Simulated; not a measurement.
Reactions of H₄NPTe (`NP[TeH]`).

Calculated with an electronic-structure code (gas phase, PBE0-D4/def2-TZVP geometries, no zero-point term in ΔE). CBS: MP2 limit from def2 TZ/QZ plus the TZ coupled-cluster correction, frozen cores. This one scheme is used for every species, atoms too. Functionals use def2-TZVPP. Open shells (•) are unrestricted, without spin–orbit coupling. Spin–orbit coupling would lower the free atoms: strongly for Te. Elements past krypton have def2 core potentials. Bonds to Te, Zn are less sure, by a few kJ/mol each and by 10 to 20 or more in all where they break to atoms, as the def2 sets lack core-valence functions. Scalar relativity is left out up to krypton. One conformer a species, not always the lowest.

```
                                                reaction  CCSD(T)/CBS(def2) (kJ/mol)
             `NP[TeH]` + `[AlH3]` → `N[PH][AlH2]` + H₂Te                          15
`NP[TeH]` + `C[CH2][Zn][F]` → `N[PH][Zn][F]` + `CC[TeH]`                          26
                        `NP[TeH]` → 4 H• + N• + P• + Te•                        1934
   `NP[TeH]` + `C[SiH](F)CO` → `C[SiH](F)PN` + `OC[TeH]`                           ?
              `NP[TeH]` + `[SiH3]S` → `NPS[SiH3]` + H₂Te                           ?
 `NP[TeH]` + `OC(F)S[SiH3]` → `NPS[SiH3]` + `OC(F)[TeH]`                           ?
                         `NP[TeH]` + H₂ → `P[TeH]` + NH₃                         -36
           `NP[TeH]` + `C[SiH2]F` → `C[SiH](F)PN` + H₂Te                          34
          `NP[TeH]` + `[F][ZnH]` → `N[PH][Zn][F]` + H₂Te                          19
    `NP[TeH]` + `N[SiH](O)F` → `P[TeH]` + `N[Si](N)(O)F`                         -91
```

**Question.** Fill in the missing values. (An estimate is asked.)

**Answer.** The program gave: `NP[TeH]` + `C[SiH](F)CO` → `C[SiH](F)PN` + `OC[TeH]`: +50.9 kJ/mol; `NP[TeH]` + `[SiH3]S` → `NPS[SiH3]` + H₂Te: +9.0 kJ/mol; `NP[TeH]` + `OC(F)S[SiH3]` → `NPS[SiH3]` + `OC(F)[TeH]`: +10.8 kJ/mol.

Largest T1 diagnostic: 0.018, for `[F][ZnH]`.

Wall-clock times of runs on species here (2 to 12 atoms): PBE0-D4/def2-TZVPP single point (21 runs), 0.05 to 4.9 s each on 2 to 4 threads; PBE0-D4/def2-TZVP relaxation (21 runs), 0.15 s to 2.1 min each on 2 to 4 threads; CCSD(T)/def2-TZVPP single point (18 runs), 0.1 s to 4.5 min each on 2 to 4 threads, plus one NVIDIA H100 GPU for 2 of the runs; PBE0-D4/def2-TZVP vibrational analysis (19 runs), 0.15 s to 2.7 min each on 2 to 4 threads. They ran on various AMD EPYC, Arm Neoverse and Intel Xeon processors (where recorded). Some hosts and some GPUs were shared, and the program was a development build.
